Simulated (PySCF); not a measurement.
Isomers C$_{4}$H$_{9}$FOSi$_{2}$:

A. SMILES O(C)C1=C(C)[Si@@H](F)[SiH2]1
B. `C1([SiH2]F)=C([SiH3])O[C@@H]1C`
C. `O=C[SiH2]C/C([SiH3])=C\F`

Spectrum 1. 1H NMR (400 MHz, computed): δ 5.59 (m, 1H), 5.49 (m, 1H), 5.49 (m, 1H), 4.23 (s, 3H), 1.53 (d, 3H). 13C{1H} NMR (computed): δ 192.4 (C), 141.8 (C), 92.7 (CH), 23.4 (CH3).

Spectrum 2. 1H NMR (400 MHz, computed): δ 12.13 (t, 1H), 6.56 (m, 1H), 4.52 (m, 2H), 4.47 (s, 3H), 2.05 (t, 2H). 13C{1H} NMR (computed): δ 249.3 (CH), 159.6 (CH), 113.1 (C), 11.9 (CH2).

Spectrum 3. 1H NMR (400 MHz, computed): δ 5.89 (m, 1H), 5.07 (m, 1H), 4.95 (m, 1H), 3.99 (s, 3H), 1.99 (s, 3H). 13C{1H} NMR (computed): δ 184.9 (C), 153.9 (C), 60.3 (CH3), 16.1 (CH3).

- structure optimised with GFN2-xTB
- NMR shieldings at PBE0/pcSseg-1/GIAO
- code: PySCF 2.14.0 with density-fitted response routines
- non-relativistic Hamiltonian, no solvent model, averaged over atoms made equivalent by symmetry, fast rotation or ring inversion, single conformer

δ = σ(ref) − σ, references computed at the same level: 1H, 13C vs TMS. Splittings of carbon signals by F and P are missing where no couplings were computed. Where no couplings were computed, multiplicities follow the n + 1 count of equivalent neighbours, and m marks all less simple cases (inequivalent or close neighbours, rings, F or P nearby). Shifts are as computed. Against solution values, carbons near 30 ppm lie about +3 ppm off and those near 130 ppm about +5 ppm. Of 1211 compounds with measured shifts, 218 miss one by over three times the rms of a fit or turn the order of signals round; such compounds aren't used in these exercises.

Match each spectrum to its structure.

Results:

1–B, 2–C, 3–A.

- Spectrum 1 (B): 4 13C signals; δC 192.4 is an alkene carbon bearing oxygen; δC 92.7 is an allylic sp3 CH bonded to O.
- Spectrum 2 (C): 4 13C signals; δC 159.6 is an alkene CH; δC 113.1 is a fully substituted alkene carbon.
- Spectrum 3 (A): 4 13C signals; δC 184.9 is an alkene carbon bearing oxygen; δC 60.3 is a methyl carbon bonded to O.

Time and hardware: 3 timed runs behind this (PBE0/pcSseg-1 NMR shielding; inputs of 17 atoms) took 39 to 57 s of wall time each, on one thread of various Arm Neoverse and Intel Xeon processors. The hosts were shared with other jobs.
